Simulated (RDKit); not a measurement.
Job for RDKit: UFF on BFH2 (SMILES BF).

```python
from rdkit import Chem
from rdkit.Chem import AllChem, rdDetermineBonds

blocks = [
'''4

B    -0.12648168   -0.37308079    1.43733706
F     0.93690420    0.37918232    0.92206819
H    -1.22100995    0.09350058    1.20949699
H    -0.02571032   -1.56617162    1.25309006
''',
]
mol = None
for b in blocks:
    f = Chem.MolFromXYZBlock(b)
    rdDetermineBonds.DetermineBonds(f, charge=0)
    mol = f if mol is None else Chem.CombineMols(mol, f)
Chem.SanitizeMol(mol)
print(Chem.MolToSmiles(Chem.RemoveHs(mol)))
ff = AllChem.UFFGetMoleculeForceField(mol, vdwThresh=100.0, ignoreInterfragInteractions=False)
e = ff.CalcEnergy()
print(f'UFF energy {e:.6f} kcal/mol')
```

It printed:

```
BF
UFF energy 2.145951 kcal/mol
```

The run finished.

Cost: around 0.010 core-seconds (rough).
